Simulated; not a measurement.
Reactions of CH$_{4}$ClGeNO, SMILES `N[C](=O)[GeH2][Cl]`.

Gas-phase electronic energies from the program, PBE0-D4/def2-TZVP geometries. CBS: MP2 limit from def2 TZ/QZ plus the TZ coupled-cluster correction, frozen cores. This one scheme is used for every species. Functionals use def2-TZVPP. For Ge outer-core shells are correlated without core-valence functions, which leaves a few kJ/mol of doubt a bond. Scalar relativity is left out up to krypton. One conformer a species, not always the lowest.

| reaction | CCSD(T)/CBS(def2) (kJ/mol) |
| --- | --- |
| `N[C](=O)[GeH2][Cl]` + `N[Si](F)(F)Cl` → `F[Si](F)(Cl)[NH][GeH2][Cl]` + `NC=O` | ? |
| `N[C](=O)[GeH2][Cl]` + `N[SiH](Cl)Cl` → `[Cl][GeH2][NH][SiH](Cl)Cl` + `NC=O` | -34 |
| `N[C](=O)[GeH2][Cl]` + CH₃SH → `C[S][GeH2][Cl]` + `NC=O` | -63 |
| `N[C](=O)[GeH2][Cl]` + `O[SiH2]F` → `F[SiH2][O][GeH2][Cl]` + `NC=O` | -58 |
| `N[C](=O)[GeH2][Cl]` + `N[SiH3]` → `NC(=O)N[SiH3]` + `[Cl][GeH3]` | -24 |
| `N[C](=O)[GeH2][Cl]` + H₂S → `NC(=O)S` + `[Cl][GeH3]` | ? |
| `N[C](=O)[GeH2][Cl]` + CH₃OH → `C[O][GeH2][Cl]` + `NC=O` | -37 |

Problem. Fill in the missing values. (Best estimate.)

Solution. The program gave: `N[C](=O)[GeH2][Cl]` + `N[Si](F)(F)Cl` → `F[Si](F)(Cl)[NH][GeH2][Cl]` + `NC=O`: -33.7 kJ/mol; `N[C](=O)[GeH2][Cl]` + H₂S → `NC(=O)S` + `[Cl][GeH3]`: +19.4 kJ/mol.

Largest T1 diagnostic: 0.016, for `NC=O`.

Wall-clock times of runs on species here (3 to 11 atoms): PBE0-D4/def2-TZVPP single point (17 runs), 0.25 to 8.5 s each on 2 to 4 threads, plus one NVIDIA H100 GPU for 2 of the runs; PBE0-D4/def2-TZVP vibrational analysis (12 runs), 2.9 s to 2.7 min each on 2 to 4 threads. They ran on various AMD EPYC, Arm Neoverse and Intel Xeon processors (where recorded). Some hosts and some GPUs were shared, and the program was a development build.
